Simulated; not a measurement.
All-electron atom: W+ in [Xe] 4f14 5d4 6s1 (the NIST ground configuration).

Calculated with a radial shooting solver on a logarithmic mesh with Libxc functionals: Dirac Kohn-Sham, BP86, spin-unpolarised, spherical densities, point nucleus; open shells are shared between the two j in proportion to 2j + 1.

Energy parts (hartree):
total: -16167.5504
kinetic: 18219.9956
electron-nucleus: -40367.3166
Hartree: 6306.6803
exchange-correlation: -326.9098

Orbitals (lengths in bohr, moments of r in powers of bohr; r(90%) holds 90 % of the orbital's charge):
orbital  occ.  eigenvalue (hartree)  r(90%)
1s1/2       2             -2551.006  0.0334
2s1/2       2             -440.2095   0.120
2p1/2       2             -420.9465   0.106
2p3/2       4             -371.2102   0.116
3s1/2       2             -101.5938   0.295
3p1/2       2             -93.02012   0.287
3p3/2       4             -82.26612   0.307
3d3/2       4             -67.84089   0.280
3d5/2       6             -65.50295   0.286
4s1/2       2             -21.17867   0.646
4p1/2       2             -17.62406   0.662
4p3/2       4             -15.13162   0.709
4d3/2       4              -9.29739   0.757
4d5/2       6              -8.83830   0.774
4f5/2       6              -1.54349   0.999
4f7/2       8              -1.46124    1.02
5s1/2       2              -3.18049    1.54
5p1/2       2              -2.12907    1.72
5p3/2       4              -1.76802    1.88
5d3/2     1.6              -0.45424    3.04
5d5/2     2.4              -0.42571    3.16
6s1/2       1              -0.45504    4.29

The highest occupied level is 5d5/2 at -11.584 eV. Summed over all electrons, <r^2> = 53.86 bohr^2, which gives a Langevin (diamagnetic) susceptibility term of -42.7 x 10^-6 cm^3/mol.

The calculation behind this needed 0.26 s of wall time on one thread (processor not recorded).
